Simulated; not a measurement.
Q: All-electron atom: the astatine ion At26+ in [Kr] 4d10 4f13. Method: scalar-relativistic Kohn-Sham, LDA (Slater exchange, Perdew-Wang correlation), spin-unpolarised, spherical densities, point nucleus; computed with a radial shooting solver on a logarithmic mesh with Libxc functionals. Some entries of the table are withheld. Estimate them.

| orbital | occ. | eigenvalue (hartree) | <r^2> (bohr^2) | r(max) (bohr) |
|---|---|---|---|---|
| 1s | 2 | -3550.294 | 0.0003251 | 0.009299 |
| 2s | 2 | -665.4323 | 0.004908 | 0.05432 |
| 2p | 6 | (1) | 0.004235 | 0.04555 |
| 3s | 2 | -181.8808 | 0.03144 | 0.1532 |
| 3p | 6 | -154.8013 | 0.03285 | 0.1541 |
| 3d | 10 | (2) | (3) | 0.1254 |
| 4s | 2 | -61.82317 | 0.1457 | (4) |
| 4p | 6 | -52.82623 | 0.1658 | (5) |
| 4d | 10 | -42.86626 | 0.1794 | 0.3638 |
| 4f | 13 | -32.00977 | 0.1778 | (6) |

A: 
(1) 2p eigenvalue (hartree): -570.0092
(2) 3d eigenvalue (hartree): -128.5317
(3) 3d <r^2> (bohr^2): 0.02718
(4) 4s r(max) (bohr): 0.3416
(5) 4p r(max) (bohr): 0.3609
(6) 4f r(max) (bohr): 0.3182

The calculation behind this took 0.13 s on one thread of Arm Neoverse V1. The host was shared with other jobs, which can slow a run.
